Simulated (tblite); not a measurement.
Parent: `[CH3:1][SiH2:2][C@@H:3]([F:4])[Cl:5]` with C1–Si2–C3–F4 -59°, C2H6ClFSi.

Structures optimised with GFN2-xTB, isolated species. One conformer each, not checked by frequencies here.

```json
{"coordinate of the parent": "C1–Si2", "value": "1.890 Å"}
{"coordinate of the parent": "Si2–C3", "value": "1.937 Å"}
{"coordinate of the parent": "C3–F4", "value": "1.367 Å"}
{"coordinate of the parent": "C3–Cl5", "value": "1.785 Å"}
{"coordinate of the parent": "C1–Si2–C3", "value": "106.9°"}
{"coordinate of the parent": "Si2–C3–F4", "value": "110.7°"}
{"coordinate of the parent": "Si2–C3–Cl5", "value": "109.7°"}
{"coordinate of the parent": "F4–C3–Cl5", "value": "108.0°"}
```

How does the shared frame change in `[CH3:1][CH2:2][CH2:3][CH2:4][SiH2:5][C@H:6]([F:7])[Cl:8]` with C1–C2–C3–C4 61°, C2–C3–C4–Si5 56°, C3–C4–Si5–C6 167°, C4–Si5–C6–F7 58°, C5H12ClFSi? Atoms pair as C1 = C4, Si2 = Si5, C3 = C6, F4 = F7, Cl5 = Cl8 (parent first).

```json
{"parent": "C1–Si2", "relative": "C4–Si5", "value in the relative": "1.896 Å", "change": "+0.006"}
{"parent": "Si2–C3", "relative": "Si5–C6", "value in the relative": "1.934 Å", "change": "-0.003"}
{"parent": "C3–F4", "relative": "C6–F7", "value in the relative": "1.366 Å", "change": "-0.001"}
{"parent": "C3–Cl5", "relative": "C6–Cl8", "value in the relative": "1.783 Å", "change": "-0.002"}
{"parent": "C1–Si2–C3", "relative": "C4–Si5–C6", "value in the relative": "106.7°", "change": "-0.2"}
{"parent": "Si2–C3–F4", "relative": "Si5–C6–F7", "value in the relative": "111.0°", "change": "+0.3"}
{"parent": "Si2–C3–Cl5", "relative": "Si5–C6–Cl8", "value in the relative": "109.7°", "change": "0.0"}
{"parent": "F4–C3–Cl5", "relative": "F7–C6–Cl8", "value in the relative": "108.1°", "change": "+0.1"}
```

Of the parent's bonds, C1–Si2 changes most (+0.006 Å). Bonds of the relative outside the shared frame: C1–C2 1.524, C2–C3 1.527, C3–C4 1.529 Å. Point group C1 → C1.

How does the shared frame change in `[F:1][C@@H:2]([Cl:3])[SiH2:4][CH2:5][CH2:6][C:7]([F:8])([F:9])[F:10]` with F1–C2–Si4–C5 -59°, C2–Si4–C5–C6 -162°, Si4–C5–C6–C7 -53°, C4H7ClF4Si? Atoms pair as C1 = C5, Si2 = Si4, C3 = C2, F4 = F1, Cl5 = Cl3 (parent first).

```tsv
parent	relative	value in the relative	change
C1–Si2	C5–Si4	1.906 Å	+0.016
Si2–C3	Si4–C2	1.933 Å	-0.004
C3–F4	C2–F1	1.365 Å	-0.002
C3–Cl5	C2–Cl3	1.783 Å	-0.002
C1–Si2–C3	C5–Si4–C2	104.7°	-2.2
Si2–C3–F4	Si4–C2–F1	110.9°	+0.2
Si2–C3–Cl5	Si4–C2–Cl3	109.2°	-0.5
F4–C3–Cl5	F1–C2–Cl3	108.1°	+0.1
```

Of the parent's bonds, C1–Si2 changes most (+0.016 Å). Bonds of the relative outside the shared frame: C5–C6 1.526, C6–C7 1.511, C7–F8 1.347, C7–F9 1.339, C7–F10 1.341 Å. Point group C1 → C1.

How does the shared frame change in `[F:1][C@@H:2]([Cl:3])[SiH2:4][CH2:5][CH2:6][SiH3:7]` with F1–C2–Si4–C5 -57°, C2–Si4–C5–C6 173°, Si4–C5–C6–Si7 69°, C3H10ClFSi2? Atoms pair as C1 = C5, Si2 = Si4, C3 = C2, F4 = F1, Cl5 = Cl3 (parent first).

| parent | relative | value in the relative | change |
| --- | --- | --- | --- |
| C1–Si2 | C5–Si4 | 1.894 Å | +0.004 |
| Si2–C3 | Si4–C2 | 1.934 Å | -0.003 |
| C3–F4 | C2–F1 | 1.366 Å | -0.001 |
| C3–Cl5 | C2–Cl3 | 1.783 Å | -0.002 |
| C1–Si2–C3 | C5–Si4–C2 | 106.2° | -0.7 |
| Si2–C3–F4 | Si4–C2–F1 | 111.0° | +0.3 |
| Si2–C3–Cl5 | Si4–C2–Cl3 | 109.2° | -0.5 |
| F4–C3–Cl5 | F1–C2–Cl3 | 108.1° | +0.1 |

Of the parent's bonds, C1–Si2 and Si2–C3 change most and about equally (-0.003 to +0.004 Å). Bonds of the relative outside the shared frame: C5–C6 1.530, C6–Si7 1.902 Å. Point group C1 → C1.

The numbers are calculated, not measured.

Time and hardware: 4 timed runs behind this (GFN2-xTB geometry optimisation; inputs of 11 to 20 atoms) took 0.33 to 1.6 s of wall time each, on one thread of Arm Neoverse V1 or Arm Neoverse V2. The hosts were shared with other jobs.
